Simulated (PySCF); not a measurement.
Screening by computed properties: pick the candidate that meets the target.

All species are isolated and taken at one optimised geometry, non-relativistic unless stated; the electronic structure was computed with PySCF and density fitting.

The conformers computed, where there is a choice (atom-mapped SMILES and torsion angles):
- `[CH3:1][C:2]([CH3:3])([CH3:4])[n:5]1[n:6][cH:7][c:8]([SiH3:9])[n:10]1`: C1–C2–N5–N6 -72°
- `[CH2:1]=[CH:2][c:3]1[cH:4][cH:5][c:6]([C:7]([CH3:8])=[O:9])[p:10][cH:11]1`: C1–C2–C3–C4 -156°, C5–C6–C7–C8 -176°
- `[CH3:1][O:2][SiH:3]([O:4][CH3:5])[c:6]1[cH:7][cH:8][cH:9][o:10]1`: C1–O2–Si3–O4 59°, O2–Si3–O4–C5 170°, O2–Si3–C6–C7 15°
- `[CH3:1][SiH2:2][C:3](=[O:4])[C@@H:5]([SiH3:6])[CH2:7][SiH3:8]`: C1–Si2–C3–O4 -36°, Si2–C3–C5–Si6 81°, C3–C5–C7–Si8 -32°
- `[SiH3:1][CH2:2]/[P:3]=[P:4]\[c:5]1[cH:6][cH:7][o:8][cH:9]1`: Si1–C2–P3–P4 -94°, P3–P4–C5–C6 103°

(1) Wanted: HOMO energy below -7.4 eV (PBE0/pcSseg-1) and HOMO–LUMO gap above 5 eV (PBE0/pcSseg-1), at GFN2-xTB geometries. Which candidate meets both?
A. `CC(C)(C)n1ncc([SiH3])n1`
B. `C[SiH2]C(=O)[C@@H]([SiH3])C[SiH3]`
C. `[SiH3]C/P=P\c1ccoc1`
D. `CC(c1pcc(C=C)cc1)=O`
E. `CO[SiH](c1occc1)OC`

Results:

(1) A. Computed values:
```
                          species  HOMO energy  HOMO–LUMO gap
          CC(C)(C)n1ncc([SiH3])n1     -7.48 eV        7.43 eV
              CC(c1pcc(C=C)cc1)=O     -7.23 eV        4.81 eV
C[SiH2]C(=O)[C@@H]([SiH3])C[SiH3]     -7.06 eV        5.46 eV
              [SiH3]C/P=P\c1ccoc1     -6.79 eV        4.17 eV
               CO[SiH](c1occc1)OC     -6.64 eV        6.59 eV
```

Run times: 5 timed runs behind this (PBE0/pcSseg-1 NMR shielding; inputs of 17 to 23 atoms) needed 41 s to 2 min of wall time each (median 73 s), on one thread of various Arm Neoverse and Intel Xeon processors. The hosts were shared with other jobs.
